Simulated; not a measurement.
Values are calculated unless marked as measured or tabulated.
Species: No. Configuration: [Rn] 5f12.5 6d1.5 7s2 (fractional occupations, a model configuration).

Level of theory: Dirac Kohn-Sham, PBE, spin-unpolarised, spherical densities, point nucleus; open shells are shared between the two j in proportion to 2j + 1 (a radial shooting solver on a logarithmic mesh with Libxc functionals).

Energy parts (eV):
part                       energy
total                 -1001694.87
kinetic                1320769.94
electron-nucleus      -2673607.24
Hartree                 367024.82
exchange-correlation    -15882.39

Orbitals (lengths in bohr, moments of r in powers of bohr; <r^-3> diverges for s and p1/2):
\begin{tabular}{lrrrrr}
orbital & occ. & eigenvalue (eV) & <r^-3> & <r^2> & small-component weight \\ \hline
1s1/2 & 2 & -150007.9 & - & 0.0001916 & 1.64e-01 \\
2s1/2 & 2 & -29185.17 & - & 0.002774 & 3.95e-02 \\
2p1/2 & 2 & -28208.94 & - & 0.001864 & 3.96e-02 \\
2p3/2 & 4 & -21709.18 & 51750 & 0.003020 & 3.18e-02 \\
3s1/2 & 2 & -7602.127 & - & 0.01808 & 1.37e-02 \\
3p1/2 & 2 & -7163.177 & - & 0.01608 & 1.37e-02 \\
3p3/2 & 4 & -5625.129 & 13450 & 0.02210 & 1.14e-02 \\
3d3/2 & 4 & -4969.097 & 2418 & 0.01636 & 1.13e-02 \\
3d5/2 & 6 & -4679.161 & 1738 & 0.01792 & 1.07e-02 \\
4s1/2 & 2 & -2051.501 & - & 0.08222 & 5.18e-03 \\
4p1/2 & 2 & -1848.849 & - & 0.08104 & 5.07e-03 \\
4p3/2 & 4 & -1427.571 & 3756 & 0.1064 & 4.18e-03 \\
4d3/2 & 4 & -1118.049 & 648.2 & 0.1031 & 3.96e-03 \\
4d5/2 & 6 & -1044.373 & 451.5 & 0.1107 & 3.76e-03 \\
4f5/2 & 6 & -636.5449 & 118.3 & 0.09901 & 3.42e-03 \\
4f7/2 & 8 & -615.8350 & 109.0 & 0.1025 & 3.34e-03 \\
5s1/2 & 2 & -480.5423 & - & 0.3326 & 1.83e-03 \\
5p1/2 & 2 & -396.3235 & - & 0.3535 & 1.72e-03 \\
5p3/2 & 4 & -285.2514 & 983.4 & 0.4644 & 1.38e-03 \\
5d3/2 & 4 & -164.5306 & 146.9 & 0.5547 & 1.15e-03 \\
5d5/2 & 6 & -148.2127 & 100.1 & 0.5993 & 1.08e-03 \\
6s1/2 & 2 & -70.2446 & - & 1.585 & 4.53e-04 \\
6p1/2 & 2 & -44.6100 & - & 1.960 & 3.66e-04 \\
6p3/2 & 4 & -26.8658 & 143.5 & 2.884 & 2.47e-04 \\
5f5/2 & 5.35714 & -14.5856 & 15.02 & 1.188 & 6.16e-04 \\
5f7/2 & 7.14286 & -12.0862 & 13.38 & 1.277 & 5.84e-04 \\
7s1/2 & 2 & -5.3795 & - & 13.47 & 4.83e-05 \\
6d3/2 & 0.6 & -2.3605 & 7.290 & 9.903 & 7.94e-05 \\
6d5/2 & 0.9 & -1.6254 & 4.151 & 12.71 & 6.29e-05 \\
\end{tabular}

The highest occupied level is 6d5/2 at -1.625 eV. Summed over all electrons, <r^2> = 91.08 bohr^2, which gives a Langevin (diamagnetic) susceptibility term of -72.1 x 10^-6 cm^3/mol. The density falls to 0.001 e/bohr^3 at r = 5.05 bohr.

Timing: the run behind this needed 0.23 s of wall time on one thread (processor not recorded).
